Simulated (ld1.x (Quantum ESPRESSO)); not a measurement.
# Am: excitation energies, all-electron against PAW

americium (Am), PAW, made with ld1.x (Quantum ESPRESSO) 7.5 (PBEsol, fully relativistic). Core [Xe] 4f14 5d10, reference 5f7 6s2 6p6 6d0.5 7s1.5 7p0. Waves: 6s (bound): rcut 1.90, rcutus 2.35 bohr; 7s (bound): rcut 1.90, rcutus 2.35 bohr; 6p (bound): rcut 2.30, rcutus 2.40 bohr; 7p (bound, empty): rcut 2.30, rcutus 2.40 bohr; 6d (bound): rcut 3.60, rcutus 4.10 bohr; 6d channel at 0.35 Ry: rcut 3.60, rcutus 4.10 bohr; 5f (bound): rcut 1.65, rcutus 2.00 bohr; 5f channel at 0.9 Ry: rcut 1.65, rcutus 2.00 bohr. Local part: all-electron potential smoothed inside 2.35 bohr (lloc = -1). Core correction: Bessel-smoothed model core, default radius (core density twice the valence density). Augmentation charge: BESSEL, radius 1.80 bohr.

Open shells are filled in proportion to 2j + 1 (rel_dist='average').

Energies are relative to the spin-unpolarised reference configuration 5f7 6s2 6p6 6d0.5 7s1.5 7p0; without spin polarisation the order of configurations can differ from experiment.

Give the all-electron excitation energy and the error of the potential for: 5f7 6s2 6p6 6d0 7s2 7p0; 5f7 6s2 6p6 6d0 7s1 7p0; 5f7 6s2 6p6 6d0 7s0 7p0; 5f7 6s2 6p6 6d1 7s1 7p0; 5f6 6s2 6p6 6d0 7s2 7p0; 5f7 6s1 6p6 6d0 7s2 7p0; 5f7 6s2 6p6 6d1 7s0 7p0.

| valence configuration | charge | ΔE all-electron (eV) | error AE − PS (meV) |
| --- | --- | --- | --- |
| 5f7 6s2 6p6 6d0 7s2 7p0 | 0 | -1.350 | +4.0 |
| 5f7 6s2 6p6 6d0 7s1 7p0 | +1 | 5.090 | 0.0 |
| 5f7 6s2 6p6 6d0 7s0 7p0 | +2 | 16.907 | -1.5 |
| 5f7 6s2 6p6 6d1 7s1 7p0 | 0 | 1.360 | +4.6 |
| 5f6 6s2 6p6 6d0 7s2 7p0 | +1 | 6.413 | +14 |
| 5f7 6s1 6p6 6d0 7s2 7p0 | +1 | 54.528 | +1.9 |
| 5f7 6s2 6p6 6d1 7s0 7p0 | +1 | 7.427 | +16 |

The ghost test of this file was not conclusive.

The calculation behind this needed 5.7 s of wall time on one thread (processor not recorded).
